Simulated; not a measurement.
Isolated molecules relaxed with PBE0-D4/def2-TZVP; ΔE leaves out vibrations. CCSD(T)/CBS is the MP2 limit (def2-TZVPP, def2-QZVPP) plus CCSD(T) − MP2 in def2-TZVPP, frozen cores. Functionals use def2-TZVPP. Each species was taken in one conformer, which may not be the lowest.

Reaction (redistribution): `BCSC[SiH3]` + `FC1(F)C[SiH2]1` → `FC1([SiH3])C[SiH2]1` + `BCSCF`

`BCSC[SiH3]`:

Cartesian coordinates in Å:
```
B -0.381 -2.252 -1.643
C 0.061 -0.878 -1.072
S 0.766 -0.956 0.577
C 1.046 0.800 0.922
Si -0.552 1.667 1.399
H -0.430 -3.239 -0.970
H -0.715 -2.306 -2.791
H -0.859 -0.269 -1.077
H 0.742 -0.373 -1.769
H 1.552 1.270 0.074
H 1.743 0.836 1.764
H -1.591 1.442 0.360
H -1.035 1.121 2.692
H -0.347 3.137 1.535
```

`FC1(F)C[SiH2]1`:

Cartesian coordinates in Å:
```
F 0.943 1.783 -0.106
C 0.510 0.620 0.429
F 1.087 0.457 1.639
C 0.576 -0.580 -0.488
Si -1.166 -0.100 0.020
H 0.907 -0.367 -1.500
H 1.028 -1.467 -0.053
H -1.860 -0.930 1.026
H -2.025 0.583 -0.968
```

`FC1([SiH3])C[SiH2]1`:

Cartesian coordinates in Å:
```
F -1.277 1.459 -0.425
C -0.374 0.449 -0.121
Si 1.296 1.107 0.407
C -0.430 -0.734 -1.093
Si -1.039 -1.150 0.603
H 2.127 -0.072 0.771
H 1.962 1.849 -0.698
H 1.149 1.999 1.584
H -1.212 -0.627 -1.841
H 0.505 -1.094 -1.512
H -2.500 -1.268 0.774
H -0.206 -1.918 1.551
```

`BCSCF`:

```xyz
11

B     0.785    0.127    2.051
C    -0.055    0.072    0.749
S     0.823   -0.542   -0.696
C    -0.402   -0.273   -1.957
F    -0.589    1.064   -2.249
H     1.974    0.007    2.048
H     0.217    0.344    3.082
H    -0.999   -0.465    0.899
H    -0.337    1.125    0.581
H    -1.369   -0.680   -1.650
H    -0.049   -0.780   -2.858
```

```
  level  ΔE (kJ/mol)
ωB97X-V         15.3
    PBE         14.3
 r2SCAN         15.9
   PBE0         16.9
```

Problem. What does CCSD(T)/CBS give? (Estimate.)

Solution. Computed: +14.0 kJ/mol. The listed levels differ from it by 1.3, 0.3, 1.9, 2.9 kJ/mol.

Largest T1 diagnostic among the species: 0.013.

CCSD(T)/CBS has its own doubt, a few kJ/mol and more with outer-core shells, so smaller differences from it don't rank the levels.

Wall-clock times of runs on species here (9 to 14 atoms): PBE0-D4/def2-TZVPP single point (4 runs), 2.2 to 4.2 s each; wB97X-V/def2-TZVPP single point (4 runs), 5.5 to 11 s each; MP2/def2-QZVPP single point (4 runs), 18 to 32 s each; PBE0-D4/def2-TZVP relaxation (4 runs), 36 to 54 s each; CCSD(T)/def2-TZVPP single point (4 runs), 2 to 11 min each; PBE0-D4/def2-TZVP vibrational analysis (2 runs), 3.2 min each. They ran on 2 to 4 threads of AMD EPYC 7R43 or Arm Neoverse V2. The hosts were shared, and the program was a development build.
